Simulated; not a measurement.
Es3+, 96 electrons, occupied as [Rn] 5f10. All-electron calculation, scalar-relativistic Kohn-Sham, LDA (Slater exchange, Perdew-Wang correlation), spin-polarised, spherical densities, point nucleus; open shells are filled with parallel spins first (spin-orbit coupling, left out, can overturn this in heavy ions). Program: a radial shooting solver on a logarithmic mesh with Libxc functionals.

Radial electron density D(r) = 4 pi r^2 rho(r):

r (bohr),D(r) (e/bohr),spin D(r)
0.0005876,17.41,-0.0000195
0.00079,25.14,-0.0000278
0.001054,35.46,-0.0000387
0.001417,49.55,-0.0000529
0.001889,66.95,-0.0000694
0.00254,88.19,-0.0000876
0.003388,110.4,-0.000103
0.004555,131.2,-0.000113
0.006075,144.3,-0.000112
0.008168,146.0,-0.000107
0.01089,136.8,-0.000127
0.01465,127.5,-0.000241
0.01954,136.0,-0.000536
0.02627,168.6,-0.00108
0.03503,197.3,-0.00153
0.0471,186.8,0.000820
0.06282,159.1,0.0201
0.08446,174.3,0.111
0.1126,193.1,0.375
0.1514,146.2,0.864
0.202,126.8,1.20
0.2716,143.4,0.746
0.3622,92.93,0.00390
0.487,52.27,0.883
0.6495,48.35,3.31
0.8733,32.34,4.41
1.165,18.95,3.17
1.566,10.14,1.34
2.089,3.533,0.338
2.808,0.5893,0.0426
3.745,0.04291,0.00277
5.035,0.0009784,0.0000671

D(r) has 4 maxima, at r = 0.00730, 0.0379, 0.107, 0.259 bohr, and minima at 0.0152, 0.0670, 0.186 bohr, inside which lie 1.81, 10.72, 30.18 electrons.

Timing: the run behind this needed 0.31 s of wall time on one thread (processor not recorded).
